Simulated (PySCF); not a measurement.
## Spin-rotation constants: `CC[C@H](C)c1n[c+]1CF`, [C$_{7}$H$_{11}$FN]+, charge +1

Geometry:
```csv
atom,x (Å),y (Å),z (Å)
C1,-2.041,1.319,-0.418
C2,-1.455,0.161,0.362
C3,-0.591,-0.841,-0.517
C4,-0.248,-2.118,0.238
C5,0.507,0.019,-0.762
N6,0.920,1.154,-1.383
C7,1.694,0.658,-0.427
C8,2.898,0.794,0.347
F9,2.973,-0.155,1.312
H10,-2.651,1.927,0.247
H11,-1.271,1.967,-0.840
H12,-2.673,0.966,-1.229
H13,-2.258,-0.471,0.749
H14,-0.873,0.509,1.218
H15,-1.161,-1.038,-1.430
H16,0.317,-1.907,1.143
H17,-1.160,-2.639,0.512
H18,0.341,-2.782,-0.390
H19,3.782,0.700,-0.309
H20,2.944,1.788,0.825
```

Total charge +1.

Computed, not measured: GIAO B3LYP/pcSseg-1 magnetisability, rotational g tensor and spin-rotation constants, non-relativistic, gas phase in PySCF 2.14.0. Geometry: GFN2-xTB.

For an ion the centre-of-mass motion in the field is neglected.

Q: Give the nuclear spin-rotation constants along the inertial axes (H = +C I·J) beside the isotropic shieldings.

A: Rotational constants 2.3241, 1.0642, 0.8705 GHz. A star marks the isotopologue with that one atom substituted, in its own axes.
```tsv
atom	isotope	Caa (kHz)	Cbb (kHz)	Ccc (kHz)	mean (kHz)	σ (ppm)
N6	14N	0.965	0.260	0.045	0.423	-218.0
F9	19F	0.186	0.385	0.264	0.278	425.6
H10	1H	-0.219	-0.126	-0.021	-0.122	30.1
H11	1H	-0.142	-0.064	-0.115	-0.107	30.9
H12	1H	-0.095	-0.140	-0.059	-0.098	30.3
H13	1H	-0.121	-0.060	-0.099	-0.093	28.7
H14	1H	-0.132	-0.152	-0.048	-0.111	30.5
H15	1H	-0.070	-0.140	-0.043	-0.084	27.5
H16	1H	-0.170	-0.112	-0.053	-0.112	29.9
H17	1H	-0.100	-0.072	-0.107	-0.093	29.7
H18	1H	-0.253	-0.103	-0.023	-0.127	29.6
H19	1H	-0.012	-0.139	-0.028	-0.060	24.5
H20	1H	-0.192	-0.069	-0.019	-0.093	24.6
C1	13C*	0.340	0.145	0.113	0.199	168.7
C2	13C*	0.484	0.186	0.144	0.271	138.4
C3	13C*	0.472	0.222	0.134	0.276	134.5
C4	13C*	0.334	0.142	0.138	0.205	163.2
C5	13C*	1.414	0.620	0.161	0.732	-43.8
C7	13C*	1.430	0.611	0.174	0.739	-47.2
C8	13C*	0.638	0.205	0.216	0.353	99.7
```
For the geometry as given, no vibrational averaging.

The PySCF run behind this (20 atoms in its input) took 32 s of wall time on one thread of Intel Xeon 6975P-C, with a peak memory of 0.99 GiB. The host was shared with other jobs.
